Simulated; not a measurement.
## Nudged elastic band run: C$_{2}$H$_{4}$BBrO

input.yaml

```yaml
crystal:
  periodic: [false, false, false]
  atoms:
    - { symbol: O, position_ang: [1.007724, 1.788536, 0.174984] }
    - { symbol: B, position_ang: [0.450902, 0.580085, 0.180955] }
    - { symbol: C, position_ang: [0.609319, -0.90994, -0.088566] }
    - { symbol: C, position_ang: [-0.791629, -0.307721, 0.162092] }
    - { symbol: Br, position_ang: [-2.041775, -0.198745, -1.29045] }
    - { symbol: H, position_ang: [0.352741, 2.50967, 0.265784] }
    - { symbol: H, position_ang: [0.856785, -1.17745, -1.136474] }
    - { symbol: H, position_ang: [0.941078, -1.681883, 0.630111] }
    - { symbol: H, position_ang: [-1.296745, -0.648851, 1.084465] }
basis:
  gaussian: { orbitals: def2-SVP }
hamiltonian:
  xc: lda
neb:
  order_check: false
  images: 7
  f_tol: 0.03
  max_iterations: 60
  initial_path: idpp
  final_atoms:
    - { symbol: O, position_ang: [0.43553436, 1.98095429, 0.29148272] }
    - { symbol: B, position_ang: [0.17404148, 0.67851986, 0.21687776] }
    - { symbol: C, position_ang: [0.58106346, -0.7611791, -0.09645395] }
    - { symbol: C, position_ang: [-0.90040381, -0.39916267, 0.17062508] }
    - { symbol: Br, position_ang: [-2.1091816, -0.41474761, -1.3161867] }
    - { symbol: H, position_ang: [1.37968606, 2.19451134, 0.15276126] }
    - { symbol: H, position_ang: [0.86187475, -1.01650709, -1.13826771] }
    - { symbol: H, position_ang: [1.03243773, -1.45348497, 0.63955887] }
    - { symbol: H, position_ang: [-1.36665244, -0.85520303, 1.06250368] }
```

Launched with:

```bash
$ dft run input.yaml --threads 2 --pin off --max-ram 3072MiB --backend cpu --events-out ev --progress --plain --runs-dir out
```

Output, in part (warnings, iteration lines, the closing report on the highest movable image, with atoms numbered from 0):

```
NEB end point (image 0): max|allowed force component| = 1.080e-2 eV/Å (the criterion of neb.relax_end_points is 1.000e-2)
NEB end point (image 8): max|allowed force component| = 7.244e-3 eV/Å (the criterion of neb.relax_end_points is 1.000e-2)
NEB iter   1: max|band force component| = 1.977e0 eV/Å  barrier→ = 0.8623 eV  barrier← = 0.8400 eV  Δτ_max = 0.0949 Å  (264 SCF iters)
NEB iter   2: max|band force component| = 8.730e-1 eV/Å  barrier→ = 0.6731 eV  barrier← = 0.6508 eV  Δτ_max = 0.0647 Å  (213 SCF iters)
NEB iter   3: max|band force component| = 5.571e-1 eV/Å  barrier→ = 0.6110 eV  barrier← = 0.5887 eV  Δτ_max = 0.1247 Å  (213 SCF iters)
NEB iter   4: max|band force component| = 3.709e-1 eV/Å  barrier→ = 0.5531 eV  barrier← = 0.5308 eV  CI = image 4  Δτ_max = 0.0673 Å  (223 SCF iters)
NEB iter   5: max|band force component| = 3.138e-1 eV/Å  barrier→ = 0.5616 eV  barrier← = 0.5393 eV  CI = image 4  Δτ_max = 0.0368 Å  (215 SCF iters)
NEB iter   6: max|band force component| = 1.984e-1 eV/Å  barrier→ = 0.5568 eV  barrier← = 0.5344 eV  CI = image 4  Δτ_max = 0.0165 Å  (222 SCF iters)
NEB iter   7: max|band force component| = 6.934e-2 eV/Å  barrier→ = 0.5562 eV  barrier← = 0.5339 eV  CI = image 4  Δτ_max = 0.0105 Å  (223 SCF iters)
NEB iter   8: max|band force component| = 3.145e-2 eV/Å  barrier→ = 0.5559 eV  barrier← = 0.5336 eV  CI = image 4  Δτ_max = 0.0093 Å  (230 SCF iters)
NEB iter   9: max|band force component| = 3.130e-2 eV/Å  barrier→ = 0.5556 eV  barrier← = 0.5333 eV  CI = image 4  Δτ_max = 0.0143 Å  (221 SCF iters)
NEB iter  10: max|band force component| = 2.594e-2 eV/Å  barrier→ = 0.5553 eV  barrier← = 0.5329 eV  CI = image 4  Δτ_max = 0.0190 Å  (215 SCF iters)
NEB iter  11: max|band force component| = 6.833e-2 eV/Å  barrier→ = 0.5547 eV  barrier← = 0.5324 eV  CI = image 4  Δτ_max = 0.0365 Å  (32 SCF iters)
NEB iter  12: max|band force component| = 4.475e-2 eV/Å  barrier→ = 0.5541 eV  barrier← = 0.5318 eV  CI = image 4  Δτ_max = 0.0279 Å  (224 SCF iters)
NEB iter  13: max|band force component| = 4.475e-2 eV/Å  barrier→ = 0.5534 eV  barrier← = 0.5310 eV  CI = image 4  Δτ_max = 0.0139 Å  (223 SCF iters)
NEB iter  14: max|band force component| = 5.228e-2 eV/Å  barrier→ = 0.5530 eV  barrier← = 0.5307 eV  CI = image 4  Δτ_max = 0.0070 Å  (224 SCF iters)
NEB iter  15: max|band force component| = 7.459e-2 eV/Å  barrier→ = 0.5528 eV  barrier← = 0.5305 eV  CI = image 4  Δτ_max = 0.0035 Å  (227 SCF iters)
NEB iter  16: max|band force component| = 2.740e-2 eV/Å  barrier→ = 0.5527 eV  barrier← = 0.5304 eV  CI = image 4  Δτ_max = 0.0070 Å  (192 SCF iters)
NEB iter  17: max|band force component| = 2.806e-2 eV/Å  barrier→ = 0.5525 eV  barrier← = 0.5302 eV  CI = image 4  Δτ_max = 0.0000 Å  (242 SCF iters)
Total energy: -74757.35528184 eV, -2747.2821342523 hartree
Atom 0 at     0.763009     1.816206     0.523479 Å, force     0.008479     0.002996     0.013463 eV/Å
Atom 1 at     0.352997     0.563446     0.313330 Å, force    -0.000882    -0.000038    -0.013803 eV/Å
Atom 2 at     0.602165    -0.847344    -0.211460 Å, force    -0.010507     0.008501    -0.015940 eV/Å
Atom 3 at    -0.808036    -0.431667     0.288683 Å, force     0.009570    -0.013303     0.017212 eV/Å
Atom 4 at    -2.086126     0.007752    -1.080916 Å, force     0.000993     0.002994    -0.002972 eV/Å
Atom 5 at     0.711210     2.552232    -0.102216 Å, force    -0.005610    -0.000938    -0.003897 eV/Å
Atom 6 at     0.763176    -1.067569    -1.286216 Å, force     0.003006    -0.004721     0.002169 eV/Å
Atom 7 at     1.061976    -1.617026     0.439924 Å, force     0.002148     0.001777     0.006699 eV/Å
Atom 8 at    -1.271970    -1.022329     1.098293 Å, force    -0.007196     0.002731    -0.002931 eV/Å
Dipole moment:     0.241334     0.161700    -0.019049 e Å
```

The run converged. The band force fell under the threshold earlier too, but the program's further tests of the path sent the band on. A vibrational analysis at the climbing image gives one clearly imaginary mode, 763i cm⁻¹: a first-order saddle point.

Final band:

| image | path coordinate (Å) | energy (kJ/mol) |
| --- | --- | --- |
| 0 | 0.00 | 0.0 |
| 1 | 0.24 | 2.6 |
| 2 | 0.48 | 16.2 |
| 3 | 0.73 | 40.0 |
| 4 | 0.97 | 53.3 |
| 5 | 1.28 | 34.0 |
| 6 | 1.60 | 10.6 |
| 7 | 1.91 | 3.3 |
| 8 | 2.22 | 2.2 |

Time of the run: 46 s on 2 threads of AMD EPYC 9R45 96-Core Processor (Zen 5), with other jobs on the host, peak memory 0.17 GiB.
